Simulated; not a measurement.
Reactions of `[GeH3][SiH]1CN1`.

Program: an electronic-structure code. Geometries: PBE0-D4/def2-TZVP. ΔE: electronic, gas phase. CCSD(T)/CBS is the MP2 limit (def2-TZVPP, def2-QZVPP) plus CCSD(T) − MP2 in def2-TZVPP, frozen cores. This one scheme is used for every species. For Ge outer-core shells are correlated without core-valence functions, which leaves a few kJ/mol of doubt a bond. Scalar relativity is left out up to krypton. Each species was taken in one conformer, which may not be the lowest.

**Question.** Order these by ΔE at CCSD(T)/CBS, lowest first. (Best estimate.)
A. `[GeH3][SiH]1CN1` + `F[SiH](F)S` → `F[SiH](F)[S][GeH3]` + `C1N[SiH2]1`
B. `[GeH3][SiH]1CN1` + H₂S → `S[SiH]1CN1` + GeH₄
C. `[GeH3][SiH]1CN1` + H₂ → `C1N[SiH2]1` + GeH₄
D. `[GeH3][SiH]1CN1` + `BS` → `B[S][GeH3]` + `C1N[SiH2]1`
E. `[GeH3][SiH]1CN1` → `C1N[SiH2]1` + `[GeH2]`
F. `[GeH3][SiH]1CN1` + HCl → `Cl[SiH]1CN1` + GeH₄
G. `[GeH3][SiH]1CN1` + H–F → `F[SiH]1CN1` + GeH₄

**Answer.** G (-114.1 kJ/mol), F (-79.5 kJ/mol), B (-45.5 kJ/mol), A (-32.5 kJ/mol), D (-18.7 kJ/mol), C (+1.9 kJ/mol), E (+190.8 kJ/mol).

Largest T1 diagnostic: 0.015, for `BS`.

Wall-clock times of runs on species here (2 to 11 atoms): PBE0-D4/def2-TZVPP single point (15 runs), 0.05 to 3.9 s each; CCSD(T)/def2-TZVPP single point (15 runs), 0.1 s to 3 min each. They ran on 2 to 4 threads of various AMD EPYC, Arm Neoverse and Intel Xeon processors (where recorded). Some hosts were shared, and the program was a development build.
